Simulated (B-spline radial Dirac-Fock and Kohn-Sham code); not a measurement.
# Compton profile of Fr⁴⁵⁺

System: the Fr⁴⁵⁺ ion in the configuration 1s2 2s2 2p6 3s2 3p6 3d10 4s2 4p6 4d6.

Model: the impulse approximation on relativistic Hartree-Fock (Dirac-Fock) wave functions, averaged over the configuration. Program: a radial B-spline solver. pz is in atomic units of momentum; subshell profiles are per electron, for a selection of subshells; open shells are spread over both j values by their weights.

| pz | J total | J 2s1/2 | J 3d5/2 | J 4d3/2 | J 4d5/2 |
| --- | --- | --- | --- | --- | --- |
| 0 | 1.778 | 0.0289 | 0.0265 | 0.0546 | 0.0556 |
| 0.61 | 1.772 | 0.0289 | 0.0265 | 0.0546 | 0.0556 |
| 0.88 | 1.764 | 0.0288 | 0.0265 | 0.0546 | 0.0556 |
| 1.3 | 1.747 | 0.0287 | 0.0265 | 0.0546 | 0.0556 |
| 1.8 | 1.719 | 0.0286 | 0.0265 | 0.0546 | 0.0556 |
| 2.6 | 1.653 | 0.0282 | 0.0265 | 0.0544 | 0.0554 |
| 3.7 | 1.525 | 0.0276 | 0.0265 | 0.0533 | 0.0541 |
| 5.4 | 1.270 | 0.0261 | 0.0264 | 0.0470 | 0.0473 |
| 7.7 | 0.9328 | 0.0236 | 0.0257 | 0.0299 | 0.0293 |
| 11 | 0.6245 | 0.0191 | 0.0230 | 0.00915 | 0.00856 |
| 16 | 0.3817 | 0.0123 | 0.0156 | 0.00303 | 0.00317 |
| 23 | 0.1969 | 0.00540 | 0.00651 | 0.00238 | 0.00236 |
| 33 | 0.08625 | 0.00143 | 0.00146 | 0.000714 | 0.000645 |
| 47 | 0.03391 | 0.000701 | 0.000190 | 0.000105 | 8.53e-05 |
| 68 | 0.01206 | 0.000614 | 1.38e-05 | 8.60e-06 | 6.07e-06 |
| 98 | 0.004139 | 0.000307 | < 1e-6 | < 1e-6 | < 1e-6 |

J(0) = 1.778. The 4p3/2 subshell gives the largest part, 17 %.

Mean momentum ⟨p⟩ by subshell (a.u.): 1s1/2 100, 2s1/2 35.7, 2p1/2 46.6, 2p3/2 38.7, 3s1/2 18.1, 3p1/2 21.5, 3p3/2 19.2, 3d3/2 23.0, 3d5/2 22.3, 4s1/2 10.8, 4p1/2 12.1, 4p3/2 11.2, 4d3/2 12.7, 4d5/2 12.4.

Values without a named source are computed, but for edge energies of neutral atoms, which are taken from tables.
